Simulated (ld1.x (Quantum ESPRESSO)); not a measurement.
# How hard is this manganese (Mn) TM potential?

manganese (Mn), norm-conserving Troullier–Martins (Kleinman–Bylander form), made with ld1.x (Quantum ESPRESSO) 7.5 (PBEsol, scalar-relativistic). Core [Ne], reference 3s2 3p6 3d5 4s1.5 4p0.5. Waves: 3p (bound): rc 1.25 bohr; 3d (bound): rc 1.10 bohr; 3s (bound): rc 0.75 bohr. Local part: the s channel. Core correction: a·sin(br)/r model core inside 0.70 bohr.

Occupied shells without a wave of their own: 4p, 4s. They enter only through the test configuration that unscreens the potential, and ld1.x also counts them in the model core charge.

The pseudo-atom Hamiltonian at the reference potential is diagonalised in spherical Bessel functions j_l(qr) that vanish at 20 bohr, with q² up to the cutoff. All-electron valence levels (Ry): 3p -4.0663, 4p -0.1292, 3d -0.5588, 3s -6.3565, 4s -0.4149.

How do the lowest levels (Ry) of each channel move with the cutoff, and are there ghosts?

```
cutoff (Ry)     p #1     p #2    p #3     d #1    d #2     s #1     s #2    f #1  Σ f·Δε (mRy)
          8  -1.6874  -0.0426  0.0557   0.0371  0.1120  -5.2412  -0.3199  0.0957       19674.8
         18  -3.2220  -0.0936  0.0367   0.0341  0.1014  -5.4060  -0.3456  0.0957       10058.1
         35  -3.9844  -0.1251  0.0299   0.0215  0.0760  -5.8394  -0.3731  0.0957        4497.0
         55  -4.0632  -0.1296  0.0291  -0.0918  0.0489  -6.2349  -0.4059  0.0957        2615.3
         90  -4.0659  -0.1298  0.0291  -0.4179  0.0433  -6.3268  -0.4158  0.0957         769.9
        140  -4.0663  -0.1299  0.0290  -0.5543  0.0425  -6.3402  -0.4165  0.0957          57.2
        230  -4.0663  -0.1299  0.0290  -0.5586  0.0425  -6.3558  -0.4178  0.0957           2.5
        400  -4.0663  -0.1299  0.0290  -0.5588  0.0425  -6.3567  -0.4179  0.0957           0.0
```

Result: no extra level below or beside the all-electron valence levels (p, d, s, f tested); 10 mRy is reached at 180 Ry and 1 mRy at over 300 Ry.

ld1.x takes every shell without a wave as core, so the model core holds the 4p, 4s electrons as well and exchange and correlation see them twice. This cancels in the reference configuration, but the file is broken for other ones, and its errors say nothing about a proper core correction. Its largest configuration-test error is -878 meV.

Run time: the calculation behind this took 1.1 s on one thread (processor not recorded).
